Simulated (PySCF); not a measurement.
Ranking problems on computed properties.

Species are written as SMILES; each is one conformer at its optimised geometry, gas phase, non-relativistic unless stated. Electronic properties by PySCF.

Dipoles, sizes and rotational constants follow the conformer. The torsions of the flexible species, by atom-mapped SMILES:
- `[O:1]=[C:2]([Cl:3])[c:4]1[cH:5][cH:6][c:7]([Cl:8])[cH:9][cH:10]1`: O1–C2–C4–C5 180°
- `[CH3:1][c:2]1[n:3][nH:4][cH:5][c:6]1[SH:7]`: H–S7–C6–C5 0°
- `[CH3:1][Si@H:2]([SiH2:3][OH:4])[S:5][SiH3:6]`: C1–Si2–Si3–O4 -175°, C1–Si2–S5–Si6 -167°, H–O4–Si3–Si2 62°
- `[F:1][c:2]1[cH:3][cH:4][cH:5][c:6]([O:7][SiH3:8])[cH:9]1`: C5–C6–O7–Si8 180°

Question: Rank by static isotropic polarisability, lowest first (CAM-B3LYP/def2-SVPD at GFN2-xTB geometries).
A. `CC#Cc1[cH+]c1C`
B. `Cc1n[nH]cc1S`
C. `O=C(Cl)c1ccc(Cl)cc1`
D. `C[Si@H]([SiH2]O)S[SiH3]`

Answer: B (79.2 au), A (81.0 au), C (114.2 au), D (119.2 au).

Question: Rank by lowest triplet excitation (Tamm–Dancoff), lowest first (TDA CAM-B3LYP/def2-SVPD at GFN2-xTB geometries).
A. `c1(ocnn1)F`
B. `CC1=NN=C(C)S1`
C. `Cc1n[nH]cc1S`
D. `CC#CC1=C(C)[CH+]1`

Answer: D (3.39 eV), B (4.15 eV), C (4.34 eV), A (4.72 eV).

Question: Rank by lowest singlet excitation, highest first (TDDFT CAM-B3LYP/def2-SVPD at GFN2-xTB geometries).
A. `Cc1n[nH]cc1S`
B. `Cc1nnc(C)s1`
C. `C(C)#Cc1[cH+]c1C`
D. `C[Si@H]([SiH2]O)S[SiH3]`
E. `Fc1nnco1`
F. `O=C(Cl)C1=CC=C(Cl)C=C1`
G. `C(c1c(Cl)cnnc1)#N`

Answer: E (6.06 eV), D (5.35 eV), A (5.04 eV), B (4.85 eV), F (4.62 eV), C (3.66 eV), G (3.32 eV).

Question: Give the two extremes of that set as wavelengths.

Answer: `N#Cc1cnncc1Cl`: 374 nm; `Fc1nnco1`: 205 nm.

Question: Rank by HOMO–LUMO gap, lowest first (CAM-B3LYP/def2-SVPD at GFN2-xTB geometries).
A. `Cc1n[nH]cc1S`
B. `O=C(Cl)c1ccc(Cl)cc1`
C. `CC#Cc1[cH+]c1C`
D. `c1(sc(nn1)C)C`
E. `Fc1nnco1`
F. `c1(C#N)cnncc1Cl`

Answer: F (7.11 eV), B (7.63 eV), C (7.83 eV), A (8.35 eV), D (8.82 eV), E (10.28 eV).

Question: Rank by dipole moment, highest first (CAM-B3LYP/def2-SVPD at GFN2-xTB geometries).
A. `N#CC1=C(Cl)C=NN=C1`
B. `CC1=NN=C(C)S1`
C. `C[Si@H]([SiH2]O)S[SiH3]`
D. `O=C(Cl)c1ccc(Cl)cc1`
E. `o1cnnc1F`

Answer: B (3.20 D), E (3.03 D), D (2.47 D), A (1.66 D), C (0.29 D).

Question: By how much do the two ends of that ranking differ?

Answer: By 2.91 D, between `Cc1nnc(C)s1` and `C[Si@H]([SiH2]O)S[SiH3]`.

Question: Rank by smallest rotational constant, highest first (GFN2-xTB).
A. `O=C(Cl)c1ccc(Cl)cc1`
B. `Cc1nnc(C)s1`
C. `c1(F)cc(ccc1)O[SiH3]`
D. `C[Si]1(C)CC1`
E. `N#Cc1cnncc1Cl`
F. `FC1=NN=CO1`

Answer: F (2.857 GHz), D (2.412 GHz), B (1.387 GHz), E (0.829 GHz), C (0.656 GHz), A (0.393 GHz).

Wall-clock times: TDDFT CAM-B3LYP/def2-SVPD (7 runs, 7 to 16 atoms), 8.1 to 87 s each; TDDFT B3LYP/def2-SVPD (2 runs, 15 to 16 atoms), 33 s to 2 min each. They ran on one thread of various Arm Neoverse and Intel Xeon processors (where recorded). The times give a sense of scale, and aren't a controlled comparison. Some hosts were shared with other jobs.
